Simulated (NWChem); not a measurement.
C$_{3}$H$_{4}$F$_{2}$O; SMILES O[C@H]1CC1(F)F

```xyz
10

O      0.3185     1.9308     0.3344
C     -0.5319     0.8288     0.3008
C     -0.8758     0.1459    -1.0492
C      0.0051    -0.5079    -0.0505
F     -0.3893    -1.6223     0.6011
F      1.3432    -0.5627    -0.3108
H      1.2278     1.6033     0.2350
H     -1.3311     0.8835     1.0362
H     -1.8820    -0.2423    -1.1787
H     -0.4021     0.5542    -1.9378
```
Atoms are numbered in this order, from 1.

Computed with NWChem. Pople sets run with spherical d functions. Geometry: optimised at B3LYP/6-31G* (spherical d). Level: B3LYP/6-31G* with SMD (1 M gas to 1 M solution), gas-phase geometry.

Task: What does the run give for solvent water? Quantities: solvation free energy (kcal/mol); cavity-dispersion-structure term (kcal/mol); dipole in solution (D).

Result: The solvation free energy (kcal/mol) comes out as -3.8 and the cavity-dispersion-structure term (kcal/mol) comes out as 3.4. The dipole in solution (D) comes out as 0.96.
